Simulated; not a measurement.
Species: Sc2+. Configuration: [Ar] 3d1. All-electron calculation, non-relativistic Kohn-Sham, PBE, spin-polarised, spherical densities, point nucleus; open shells are filled with parallel spins first. Program: a radial shooting solver on a logarithmic mesh with Libxc functionals.

Normalised radial functions P(r) = r R(r), r in bohr:

r         3p down
0.003914   0.0015
0.005016   0.0024
0.006428   0.0039
0.008237   0.0062
0.01056    0.0100
0.01353    0.0159
0.01733    0.0251
0.02221    0.0392
0.02846    0.0604
0.03648    0.0913
0.04674    0.1349
0.0599     0.1937
0.07676    0.2678
0.09836    0.3528
0.126      0.4363
0.1615     0.4951
0.207      0.4951
0.2652     0.3988
0.3399     0.1822
0.4356    -0.1437
0.5582    -0.5170
0.7153    -0.8356
0.9166    -0.9922
1.175     -0.9355
1.505     -0.7125
1.929     -0.4355
2.472     -0.2083
3.167     -0.0737
4.059     -0.0177
5.201     -0.0026

3p down: eigenvalue -48.388 eV, 1 radial node at r = 0.394 bohr, <r> = 1.16 bohr, 90 % of the charge inside 1.79 bohr.

Cost: the calculation behind this needed 0.15 s on one thread (processor not recorded).
